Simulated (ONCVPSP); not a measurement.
**Pseudopotential generation for aluminium (Al): ONCV, PBE, scalar-relativistic.**

ONCVPSP 4.0.1 was run on this input:

```
# ATOM AND REFERENCE CONFIGURATION
# atsym  z   nc   nv     iexc    psfile
  Al 13.00    1    4        4      upf
#
#   n    l    f
    1    0    2.00
    2    0    2.00
    2    1    6.00
    3    0    1.50
    3    1    1.50
#
# PSEUDOPOTENTIAL AND OPTIMIZATION
# lmax
    2
#
#   l,   rc,      ep,       ncon, nbas, qcut
    0    0.95    0.00    4    7   10.50
    1    1.05    0.00    3    7   11.70
    2    1.00    0.22    4    7    9.60
#
# LOCAL POTENTIAL
# lloc, lpopt,  rc(5),   dvloc0
    4    5    0.70    4.00
#
# VANDERBILT-KLEINMAN-BYLANDER PROJECTORs
# l, nproj, debl
    0    3    3.30
    1    2    1.30
    2    2    1.80
#
# MODEL CORE CHARGE
# icmod, fcfact, rcfact
    0    0.00    0.00
#
# LOG DERIVATIVE ANALYSIS
# epsh1, epsh2, depsh
   -6.00    5.00    0.04
#
# OUTPUT GRID
# rlmax, drl
    6.00    0.01
#
# TEST CONFIGURATIONS
# ncnf
    4
# nvcnf
#   n    l    f
    4
    2    0    2.00
    2    1    6.00
    3    0    2.00
    3    1    1.00
#
    4
    2    0    2.00
    2    1    6.00
    3    0    2.00
    3    1    0.00
#
    4
    2    0    2.00
    2    1    6.00
    3    0    1.00
    3    1    0.00
#
    4
    2    0    2.00
    2    1    5.00
    3    0    2.00
    3    1    1.00
#
```

Command:

```bash
oncvpsp.x < Al.dat > Al.out
```

Output (shortened: citation, most of the input echo, consistency checks and plot data are left out):

```
ONCVPSP  (Optimized Norm-Conservinng Vanderbilt PSeudopotential)
scalar-relativistic version 4.0.1

#   n    l    f        energy (Ha)
    1    0    2.00    -5.5568751E+01
    2    0    2.00    -4.0092059E+00
    2    1    6.00    -2.5933466E+00
    3    0    1.50    -3.0063998E-01
    3    1    1.50    -1.1170935E-01

Reference configufation results
  iterations    25
  all-electron total energy (Ha)   -2.42591106D+02

Begin loop to  construct optimized pseudo wave functions
and semi-local pseudopoentials for all angular momenta

   Wellstate for l =  0  n =  4
     eigenvalue =   2.9994
     asymptotic potential =   3.4994
     half-point radius =  2.0446

Calculating optimized projector #   1

 for l=   0

    Fraction of norm inside rc  0.880834
    Optimizing pswf for qcut=  10.48 a_B^-1,  ecut=  54.94 Ha
    Residual kinetic energy error=  3.67D-05 Ha

    Energy error per electron        Cutoff
         Ha          eV             Ha
         0.01000     0.27211       18.55
         0.00100     0.02721       24.66
         0.00010     0.00272       48.60
         0.00001     0.00027      118.66

Calculating optimized projector #   2

 for l=   0

    Fraction of norm inside rc  0.031782
    Optimizing pswf for qcut=  10.48 a_B^-1,  ecut=  54.94 Ha
    Residual kinetic energy error=  2.30D-05 Ha

    Energy error per electron        Cutoff
         Ha          eV             Ha
         0.01000     0.27211       13.08
         0.00100     0.02721       19.30
         0.00010     0.00272       43.61
         0.00001     0.00027       75.04

Calculating optimized projector #   3

 for l=   0

    Fraction of norm inside rc  0.050584
    Optimizing pswf for qcut=  10.48 a_B^-1,  ecut=  54.94 Ha
    Residual kinetic energy error=  1.10D-04 Ha

    Energy error per electron        Cutoff
         Ha          eV             Ha
         0.01000     0.27211       15.78
         0.00100     0.02721       34.38
         0.00010     0.00272       55.86
         0.00001     0.00027       98.84

Calculating optimized projector #   1

 for l=   1

    Fraction of norm inside rc  0.911609
    Optimizing pswf for qcut=  11.70 a_B^-1,  ecut=  68.40 Ha
    Residual kinetic energy error=  5.48D-05 Ha

    Energy error per electron        Cutoff
         Ha          eV             Ha
         0.01000     0.27211       49.56
         0.00100     0.02721       58.25
         0.00010     0.00272       65.80
         0.00001     0.00027      169.09

Calculating optimized projector #   2

 for l=   1

    Fraction of norm inside rc  0.020451
    Optimizing pswf for qcut=  11.70 a_B^-1,  ecut=  68.40 Ha
    Residual kinetic energy error=  1.17D-05 Ha

    Energy error per electron        Cutoff
         Ha          eV             Ha
         0.01000     0.27211       36.70
         0.00100     0.02721       50.70
         0.00010     0.00272       60.81
         0.00001     0.00027       70.04

   Wellstate for l =  2  n =  3
     eigenvalue =   0.2200
     asymptotic potential =   0.7200
     half-point radius =  5.9359

   Wellstate for l =  2  n =  4
     eigenvalue =   2.0200
     asymptotic potential =   2.5200
     half-point radius =  2.9179

Calculating optimized projector #   1

 for l=   2

    Fraction of norm inside rc  0.007557
    Optimizing pswf for qcut=   9.60 a_B^-1,  ecut=  46.07 Ha
    Residual kinetic energy error=  1.23D-05 Ha

    Energy error per electron        Cutoff
         Ha          eV             Ha
         0.01000     0.27211        6.11
         0.00100     0.02721       18.21
         0.00010     0.00272       33.94
         0.00001     0.00027       47.63

Calculating optimized projector #   2

 for l=   2

    Fraction of norm inside rc  0.081478
    Optimizing pswf for qcut=   9.60 a_B^-1,  ecut=  46.07 Ha
    Residual kinetic energy error=  2.83D-04 Ha

    Energy error per electron        Cutoff
         Ha          eV             Ha
         0.01000     0.27211       23.64
         0.00100     0.02721       38.99
         0.00010     0.00272       51.70
         0.00001     0.00027       97.83

Construct Vanderbilt / Kleinmman-Bylander projectors

B matrix Hermiticity error, ll=   0
   1   2    3.0753E-04
   1   3   -7.3178E-04
   2   3    1.0296E-04

  Orthonormal projector coefficients  1.2592E+01  2.4778E+00 -6.8557E-01

B matrix Hermiticity error, ll=   1
   1   2    1.3438E-04

  Orthonormal projector coefficients -9.9173E+00 -3.0511E+00

B matrix Hermiticity error, ll=   2
   1   2    1.0274E-05

  Orthonormal projector coefficients -1.3531E+01 -1.7942E+00

Pseudoatom total energy  -78.816151

Diagnostic tests using Vanderbilt-Kleinman-Bylander pseudopotentials
  1 or more projectors used as specified by nproj input data

   l    rcore       rmatch      e in        delta e   norm test  slope test

   0   0.9510691   0.9799456  -4.0092059  -0.0000025   1.0001521   1.0001563
   0   0.9510691   0.9799456  -0.3006400   0.0000098   1.0000752   1.0000598
   0   0.9510691   0.9799456   2.9993600   0.0001995   1.0003809   1.0003809

   1   1.0528772   1.0848448  -2.5933466  -0.0000860   1.0000927   1.0000843
   1   1.0528772   1.0848448  -0.1117094   0.0000053   1.0000598   1.0000621

   2   1.0036768   1.0341506   0.2200000   0.0000379   1.0000885   1.0000885
   2   1.0036768   1.0341506   2.0200000   0.0000663   1.0001378   1.0001378

 Testing for bound ghosts
   n   l    E NL Schr. Eq   E Basis Diag.   E Cutoff

   1   0       -4.009208       -4.009105    290.73
   2   0       -0.300630        0.141585    290.73

   2   1       -2.593433       -2.593210    201.29
   3   1       -0.111704        0.318278    201.29

 Testing for highly-localized positive-energy ghosts
       l    <radius>/rc     E Basis Diag.   E Cutoff

Test configuration 0

   n   l     f        eae           eps        diff
   1   0  2.0000  -55.56875103
   2   0  2.0000   -4.00920593   -4.00920842   -2.48D-06
   2   1  6.0000   -2.59334664   -2.59343263   -8.60D-05
   3   0  1.5000   -0.30063998   -0.30063015    9.84D-06
   3   1  1.5000   -0.11170935   -0.11170406    5.29D-06

    Total energies and differences
      AE_ref= -2.42591106D+02  AE_tst= -2.42591106D+02  dif=  0.00D+00
      PS_ref= -7.88161509D+01  PS_tst= -7.88161509D+01  dif=  1.71D-13
      PSP excitation error= -1.71D-13

Test configuration 1

   n   l     f        eae           eps        diff
   1   0  2.0000  -55.53353116
   2   0  2.0000   -3.97499583   -3.97454389    4.52D-04
   2   1  6.0000   -2.55933530   -2.55890259    4.33D-04
   3   0  2.0000   -0.28491419   -0.28489764    1.66D-05
   3   1  1.0000   -0.09966782   -0.09965762    1.02D-05

    Total energies and differences
      AE_ref= -2.42591106D+02  AE_tst= -2.42684666D+02  dif= -9.36D-02
      PS_ref= -7.88161509D+01  PS_tst= -7.89097114D+01  dif= -9.36D-02
      PSP excitation error= -4.34D-07

Test configuration 2

   n   l     f        eae           eps        diff
   1   0  2.0000  -55.84548693
   2   0  2.0000   -4.28139008   -4.28069129    6.99D-04
   2   1  6.0000   -2.86614977   -2.86477486    1.37D-03
   3   0  2.0000   -0.54427607   -0.54423332    4.27D-05

    Total energies and differences
      AE_ref= -2.42591106D+02  AE_tst= -2.42472946D+02  dif=  1.18D-01
      PS_ref= -7.88161509D+01  PS_tst= -7.86980141D+01  dif=  1.18D-01
      PSP excitation error=  2.31D-05

Test configuration 3

   n   l     f        eae           eps        diff
   1   0  2.0000  -56.31071886
   2   0  2.0000   -4.73212529   -4.73256629   -4.41D-04
   2   1  6.0000   -3.31704612   -3.31568249    1.36D-03
   3   0  1.0000   -0.87271849   -0.87273119   -1.27D-05

    Total energies and differences
      AE_ref= -2.42591106D+02  AE_tst= -2.41766424D+02  dif=  8.25D-01
      PS_ref= -7.88161509D+01  PS_tst= -7.79914958D+01  dif=  8.25D-01
      PSP excitation error=  2.59D-05

Test configuration 4

   n   l     f        eae           eps        diff
   1   0  2.0000  -56.83747944
   2   0  2.0000   -4.94360841   -4.93706029    6.55D-03
   2   1  5.0000   -3.55574418   -3.50951541    4.62D-02
   3   0  2.0000   -0.66981699   -0.66996905   -1.52D-04
   3   1  1.0000   -0.42396237   -0.42234036    1.62D-03

    Total energies and differences
      AE_ref= -2.42591106D+02  AE_tst= -2.39641338D+02  dif=  2.95D+00
      PS_ref= -7.88161509D+01  PS_tst= -7.58872472D+01  dif=  2.93D+00
      PSP excitation error=  2.09D-02
```

The run took about 3 s on one core of a shared server CPU.
